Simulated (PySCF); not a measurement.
Isomers of C7H8, mass 92.063 u with the commonest isotopes. Method: PBE0/def2-SVPD in PySCF (dipole) on a GFN2-xTB geometry, gas phase. One conformer each, none proved a minimum here; rigid rotors.

**Question.** Order these by out-of-plane moment Σ m c² = (Ia + Ib − Ic)/2, largest first.
A. `CC#C[C@@H]1[C@H]2C[C@@H]12`
B. `C#CC=C1CCC1`
C. `[C@@H]12C=C([C@H]2C=C1)C`
D. `[CH:1]#[C:2][C:3]1=[CH:4][C@H:5]1[CH2:6][CH3:7]` with C4–C5–C6–C7 144°
E. `[CH2:1]=[CH:2][CH2:3][CH:4]=[C:5]1[CH:6]=[CH:7]1` with C1–C2–C3–C4 -116°, C2–C3–C4–C5 -117°
F. `[CH2:1]=[C:2]([CH3:3])[C:4]1=[CH:5][C:6]1=[CH2:7]` with C1–C2–C4–C5 179°

**Answer.** C (21.58 u·Å²), A (17.21 u·Å²), E (16.41 u·Å²), D (10.53 u·Å²), B (4.72 u·Å²), F (1.56 u·Å²).

**Question.** Order these by rotational constant B, largest first.
A. `CC1=C[C@@H]2C=C[C@H]12`
B. `C#CC=C1CCC1`
C. `[CH:1]#[C:2][C:3]#[C:4][CH2:5][CH2:6][CH3:7]` with C4–C5–C6–C7 -66°
D. `[CH2:1]=[CH:2][CH2:3][CH:4]=[C:5]1[CH:6]=[CH:7]1` with C1–C2–C3–C4 -116°, C2–C3–C4–C5 -117°
E. `[CH:1]#[C:2]/[CH:3]=[C:4](/[CH3:5])[CH:6]=[CH2:7]` with C3–C4–C6–C7 180°
F. `[C@@H]12[C@@H]([C@H]1C#CC)C2`
G. `[CH2:1]=[C:2]([CH3:3])[C:4]1=[CH:5][C:6]1=[CH2:7]` with C1–C2–C4–C5 179°
H. `[CH:1]#[C:2][C:3]1=[CH:4][C@H:5]1[CH2:6][CH3:7]` with C4–C5–C6–C7 144°

**Answer.** A (2515 MHz), H (1878 MHz), G (1829 MHz), E (1772 MHz), B (1543 MHz), F (1169 MHz), D (1136 MHz), C (1093 MHz).

**Question.** Order these by radius of gyration √(Σ m r²/M), smallest first.
A. `[CH2:1]=[C:2]([CH3:3])[C:4]1=[CH:5][C:6]1=[CH2:7]` with C1–C2–C4–C5 179°
B. `[CH:1]#[C:2]/[CH:3]=[C:4](/[CH3:5])[CH:6]=[CH2:7]` with C3–C4–C6–C7 180°
C. `[CH2:1]=[CH:2][CH2:3][CH:4]=[C:5]1[CH:6]=[CH:7]1` with C1–C2–C3–C4 -116°, C2–C3–C4–C5 -117°
D. `CC#C[C@@H]1[C@H]2C[C@@H]12`
E. `C1=C[C@@H]2[C@H]1C(C)=C2`
F. `[CH:1]#[C:2][C:3]#[C:4][CH2:5][CH2:6][CH3:7]` with C4–C5–C6–C7 -66°
G. `[CH:1]#[C:2][C:3]1=[CH:4][C@H:5]1[CH2:6][CH3:7]` with C4–C5–C6–C7 144°

**Answer.** E (1.696 Å), A (1.991 Å), G (2.026 Å), B (2.057 Å), D (2.215 Å), C (2.266 Å), F (2.376 Å).

```tsv
SMILES	point group	Ia (u·Å²)	Ib (u·Å²)	Ic (u·Å²)	κ	μa (D)	μb (D)	μc (D)
C=C(C)C1=CC1=C	Cs	90.10	276.36	363.34	-0.79	2.16	0.99	0.02
CC1=C[C@@H]2C=C[C@H]12	C1	85.33	200.95	243.13	-0.77	0.43	0.18	0.05
C#CC1=C[C@H]1CC	C1	119.39	269.05	367.37	-0.65	0.15	0.26	0.13
CC#C[C@@H]1[C@H]2C[C@@H]12	–	36.45	432.40	434.43	-1.00	0.32	0.02	0.75
C#CC#CCCC	C1	67.77	462.31	509.15	-0.97	1.36	0.18	0.05
C=CCC=C1C=C1	C1	44.08	444.99	456.24	-0.99	2.27	0.54	0.26
C#C/C=C(/C)C=C	Cs	105.72	285.23	387.82	-0.73	0.87	0.20	0.00
C#CC=C1CCC1	Cs	62.42	327.47	380.44	-0.94	1.35	0.11	0.00
```

Cost: 8 timed runs behind this (TDDFT PBE0/def2-SVPD; inputs of 15 atoms) took 21 to 69 s of wall time each (median 28 s), on one thread of various Arm Neoverse processors (where recorded). Some hosts were shared, so the times are rough.
